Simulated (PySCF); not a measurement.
These 8 structures share the formula C4H5Br. Computed with PBE0-D3(BJ)/def2-SVP geometry optimisation, gas phase (PySCF). One conformer each; no zero-point energy, no entropy. No frequencies were run at this level. Point groups hold within 0.08 Å.

Task: Rank from lowest to highest electronic energy at this level (kJ/mol).
A. `[CH2:1]=[CH:2]/[CH:3]=[CH:4]\[Br:5]` with C1–C2–C3–C4 180°
B. `BrC1=CCC1`
C. `[CH:1]#[C:2][CH2:3][CH2:4][Br:5]` with C2–C3–C4–Br5 180°
D. `[CH2:1]=[CH:2][C:3](=[CH2:4])[Br:5]` with C1–C2–C3–C4 180° (2-bromo-1,3-butadiene)
E. `C=C1C[C@H]1Br`
F. `C[C@H]1C=C1Br`
G. `Br[C@]12C[C@H]1C2`
H. `[CH2:1]=[CH:2]/[CH:3]=[CH:4]/[Br:5]` with C1–C2–C3–C4 180°

Result: A (0.0), H (2.2), D (3.0), B (14.5), E (64.4), C (75.1), G (79.8), F (122.5).

As drawn, the highest has a three-membered ring, which the lowest lacks. Neighbours about 10 kJ/mol apart or less (C=C/C=C\Br and C=C/C=C/Br; C=C/C=C/Br and C=CC(=C)Br; C#CCCBr and Br[C@]12C[C@H]1C2) can change places with a better method, another conformer or zero-point energy. C=C/C=C\Br and C=C/C=C/Br are stereoisomers, 2.2 kJ/mol apart in the conformers taken.

```tsv
SMILES	E (Eh)	E rel (kJ/mol)	dipole (D)	point group	A, B, C (MHz)
C=C/C=C\Br	-2728.63977	0.0	1.32	Cs	11114, 1354, 1207
C=C/C=C/Br	-2728.63895	2.2	1.33	Cs	28960, 1002, 968.0
C=CC(=C)Br	-2728.63863	3.0	1.39	Cs	4743, 2560, 1663
BrC1=CCC1	-2728.63425	14.5	1.60	Cs	12428, 1661, 1493
C=C1C[C@H]1Br	-2728.61525	64.4	1.73	C1	7953, 1771, 1544
C#CCCBr	-2728.61116	75.1	1.34	Cs	26662, 1028, 1002
Br[C@]12C[C@H]1C2	-2728.60938	79.8	1.24	Cs	8898, 2025, 1814
C[C@H]1C=C1Br	-2728.59313	122.5	0.95	C1	9000, 1576, 1406
```

Task: As an exercise, what shares would exp(−E/RT) give at 500 K from these electronic energies alone (no entropy, no degeneracies)?

Result: RT = 4.157 kJ/mol: C=C/C=C\Br 47.4 %, C=C/C=C/Br 28.2 %, C=CC(=C)Br 23.0 %, BrC1=CCC1 1.4 %, C=C1C[C@H]1Br under 0.1 %, C#CCCBr under 0.1 %, Br[C@]12C[C@H]1C2 under 0.1 %, C[C@H]1C=C1Br under 0.1 %.

Run times: 8 timed runs behind this (PBE0-D3(BJ)/def2-SVP geometry optimisation; inputs of 10 atoms) needed 20 to 51 s of wall time each (median 27 s), on one thread (processor not recorded).
